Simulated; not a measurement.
Several starts with the same atoms were relaxed. ZrBr4, drawn as [Br][Zr]([Br])([Br])[Br]. Multiplicity 1 throughout.

Atoms are numbered as in this geometry, which each start damages in one way:

```xyz
5

Zr    -0.0019     0.0008    -0.0009
Br     1.9564    -0.5813    -1.4140
Br     0.7450     0.2967     2.3521
Br    -1.0213     2.1127    -0.8207
Br    -1.6782    -1.8289    -0.1164
```
Charge 0, spin multiplicity 1.

The numbers are results of PBE0/def2-TZVP with def2 ECPs, restricted as run, not measurements.

|  | start | first stationary point | final structure | point group | ΔE (kcal/mol) |
|---|---|---|---|---|---|
| A | all coordinates scaled by 0.88 | not tested | same bonds | Td | 0.1 |
| B | positions of Zr1 and Br4 exchanged | not tested | same bonds | Td | 0.1 |
| C | all coordinates scaled by 1.25 | minimum | same bonds | Td | 0.0 |
| D | bond Zr1-Br2 stretched by 0.5 A | minimum | same bonds | Td | 0.0 |

ΔE is the electronic energy of the final structure above the lowest one found. Bonds are judged by distance (1.2 times the sum of covalent radii, 1.32 for bridging hydrogen, 1.5 where pieces are held stiffly; atoms across a flat four-ring of two O, N, S or halogen bridges, and doubly bridged s-block atoms, are not joined). An optimiser finds the nearest stationary point, so a lower structure may exist.
B: The atoms move far (RMSD 2.0 Å from the start) as Zr returns to the centre. All four starts end in the same tetrahedral structure, so the 0.1 kcal/mol differences are numerical noise.
